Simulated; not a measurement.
Initial-state core-level shifts of the hassium ion Hs+ when its valence configuration changes from [Rn] 5f14 6d5 7s2. Calculated with a radial shooting solver on a logarithmic mesh with Libxc functionals: scalar-relativistic Kohn-Sham, PBE, spin-unpolarised, spherical densities, point nucleus. Shifts are changes of the shell-averaged eigenvalues in eV (positive: less bound).

| valence | 4p | 5d | 6s | 6p |
|---|---|---|---|---|
| 5f14 6d5 7s1 7p1 | -2.096 | -2.086 | -2.078 | -2.048 |
| 5f13 6d6 7s1 7p1 | -10.590 | -9.283 | -6.433 | -4.949 |
| 5f14 6d5 7s1.5 7p0.5 | -1.061 | -1.057 | -1.053 | -1.039 |
| 5f14 6d3 7s1.5 7p2.5 | -9.104 | -9.066 | -8.945 | -8.367 |
| 5f13.5 6d5.5 7s2 | -4.215 | -3.585 | -2.179 | -1.449 |
| 5f14 6d4 7s1.5 7p1.5 | -5.053 | -5.036 | -4.988 | -4.716 |
| 5f14 6d6 7s1 | +1.777 | +1.782 | +1.766 | +1.580 |
| 5f14 6d2 7s1.5 7p3.5 | -13.203 | -13.131 | -12.908 | -11.979 |
| 5f13 6d5 7s2 7p1 | -12.632 | -11.315 | -8.413 | -6.705 |

Run times: 10 timed runs behind this took 0.3 to 0.35 s of wall time each (median 0.32 s), on one thread (processor not recorded).
